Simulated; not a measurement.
Reaction (redistribution): `[AlH2][SiH2][SiH2][SiH3]` + `O[SiH2][SiH2][GeH3]` → `[SiH3][SiH2][SiH2][SiH2][GeH3]` + `O[SiH2][AlH2]`

Isolated molecules relaxed with PBE0-D4/def2-TZVP; ΔE leaves out vibrations. CCSD(T)/CBS is the MP2 limit (def2-TZVPP, def2-QZVPP) plus CCSD(T) − MP2 in def2-TZVPP, frozen cores. Functionals use def2-TZVPP. B3LYP here is the variant with VWN-RPA as its local correlation; programs differ in this. For Ge outer-core shells are correlated without core-valence functions, which leaves a few kJ/mol of doubt a bond. Scalar relativity is left out up to krypton. One conformer a species, not always the lowest. Close contacts that the SMILES don't draw, and that count in the energies: H···Al 2.01 Å in `[AlH2][SiH2][SiH2][SiH3]`.

Task: Is it downhill or uphill in electronic energy at CCSD(T)/CBS, and by how much? (Estimate.)

Result: the program gave: Uphill: ΔE = +16.2 kJ/mol.

Task: What do these levels give: PBE0-D4, B2PLYP, PBE, r2SCAN, PBE0, B3LYP, HF/def2-TZVPP, CCSD(T)/def2-TZVPP, HF/def2-QZVPP, MP2/def2-QZVPP, SCS-MP2/def2-QZVPP, HF/CBS(def2)? (Best estimate.)

Result: Computed: PBE0-D4 21.4, B2PLYP 14.1, PBE 23.6, r2SCAN 24.5, PBE0 22.3, B3LYP 13.2, HF/def2-TZVPP -0.1, CCSD(T)/def2-TZVPP 15.8, HF/def2-QZVPP 0.0, MP2/def2-QZVPP 16.1, SCS-MP2/def2-QZVPP 12.3, HF/CBS(def2) 0.0 kJ/mol.

Largest T1 diagnostic among the species: 0.014.

In def2-TZVPP, CCSD(T) changes the Hartree–Fock value by +15.9 kJ/mol (the triples alone add +2.8 kJ/mol) and MP2 changes it by +15.9 kJ/mol.

Wall times of runs on species here (8 to 17 atoms): PBE0-D4/def2-TZVPP single point (4 runs), 3.3 to 5.5 s each on 2 to 4 threads, plus one NVIDIA H100 GPU for one of the runs; PBE0-D4/def2-TZVP vibrational analysis (2 runs), 1.9 to 4 min each on 2 to 4 threads. They ran on various Arm Neoverse processors (where recorded). Some hosts and some GPUs were shared, so the times are rough. The program was a development build.
